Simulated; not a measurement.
All-electron atom: the potassium ion K3+ in [Ne] 3s2 3p4 (the NIST ground configuration). Calculated with a radial shooting solver on a logarithmic mesh with Libxc functionals: Dirac Kohn-Sham, SOGGA, spin-unpolarised, spherical densities, point nucleus; open shells are shared between the two j in proportion to 2j + 1.

Normalised radial functions P(r) = r R(r) (large component), r in bohr:

```
   r/bohr * 1s1/2, o 3p3/2 (the largest magnitude, 3.15, reaches the edge; | marks zero, & curves that meet)
 0.002982                             o   *
 0.003761                             o    *
 0.004743                             o     *
 0.006029                             o       *
 0.007604                             o        *
 0.009666                             o          *
  0.01219                             o             *
  0.01537                             o               *
  0.01954                             o                  *
  0.02465                             o                     *
  0.03133                             o                       *
  0.03951                             |o                        *
  0.04983                             |o                         *
  0.06335                             |o                         *
  0.07989                             | o                      *
   0.1016                             |  o                 *
   0.1281                             |  o            *
   0.1615                             |   o      *
   0.2053                             |   o *
    0.259                             |  *o
   0.3292                             |* o
   0.4151                             *o
   0.5236                           o *
   0.6656                        o    *
   0.8394                      o      *
    1.067                     o       *
    1.346                     o       *
    1.697                       o     *
    2.157                          o  *
    2.721                           o *
    3.459                            o*
    4.362                             &
```

1s1/2: eigenvalue -3560.4 eV, 0 radial nodes, <r> = 0.0811 bohr, 90 % of the charge inside 0.145 bohr. 3p3/2: eigenvalue -54.498 eV, 1 radial node at r = 0.449 bohr, <r> = 1.30 bohr, 90 % of the charge inside 1.97 bohr.

The run behind this needed 0.07 s of wall time on one thread (processor not recorded).
